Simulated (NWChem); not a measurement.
```
         SMILES          formula  geometry optimised at
-  ------------  ---------------  ---------------------
A   F[Si][SiH3]  Si2H3F, singlet          PBE0/def2-SVP
B   [SiH3][Si]I  Si2H3I, singlet          PBE0/def2-SVP
C  [F][HfH2][F]           HfH2F2          PBE0/def2-SVP
D  [F][GeH2][F]           GeH2F2          PBE0/def2-SVP
```

Task: Rank by static isotropic polarisability, lowest first, as NWChem gives it at B3LYP/def2-SVPD; def2 core potentials past Kr.

Result: D (30.1 bohr³), C (43.1 bohr³), A (65.6 bohr³), B (103.6 bohr³)
